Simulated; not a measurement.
```xyz
5

Se   -0.768    2.129    1.307
C    -0.274    0.715    0.409
O    -0.619    0.281   -0.816
Al    0.528   -0.897   -0.160
H     1.132   -2.228   -0.740
```

The species carries charge 0 and has multiplicity 1.

Problem. List the PBE0/def2-TZVPP orbital energies in eV. (Best estimate.)

Solution. The calculation gave: Occupied: -12360.70, -1583.51, -1529.34, -1420.53, -1420.52, -1420.46, -523.80, -281.23, -213.94, -157.50, -157.44, -157.26, -115.20, -75.30, -75.19, -75.07, -57.54, -57.50, -57.36, -57.30, -57.27, -29.74, -20.12, -15.41, -13.63, -11.97, -11.45, -11.04, -7.86, -7.08, -5.86. Lowest empty: -2.20, -1.85, -1.22, -0.45, 2.25, 2.65, 2.75, 3.79.
